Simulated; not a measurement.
Q: Isoelectronic series with 46 electrons, each ion in its NIST ground configuration. Calculated with a radial shooting solver on a logarithmic mesh with Libxc functionals: Dirac Kohn-Sham, PBEsol, spin-unpolarised, spherical densities, finite nucleus; Fermi nuclear charge, rms radius of each element as measured or else 0.836 A^(1/3) + 0.57 fm. Total energies (hartree) and mean radii <r> (bohr):

ion,configuration,E (hartree),4d5/2,4d3/2
Pd,[Kr] 4d10,-5044.38340,1.604,1.568
Sm16+,[Kr] 4d10,-10350.0875,0.6243,0.6168
Yb24+,[Kr] 4d10,-13830.0737,0.4971,0.4899
Pt32+,[Kr] 4d10,-17912.4197,0.4143,0.4070
Rn40+,[Kr] 4d10,-22652.7094,0.3555,0.3480
Pu48+,[Kr] 4d10,-28128.0309,0.3114,0.3036
No56+,[Kr] 4d10,-34449.1683,0.2771,0.2689
Ds64+,[Kr] 4d10,-41774.0242,0.2494,0.2408

Estimate the row of Xe8+ ([Kr] 4d10).

A: E (hartree) -7431.27676; 4d5/2 0.8547; 4d3/2 0.8454.

Timing: 9 timed runs behind this needed 0.12 to 0.15 s of wall time each (median 0.13 s), on one thread (processor not recorded).
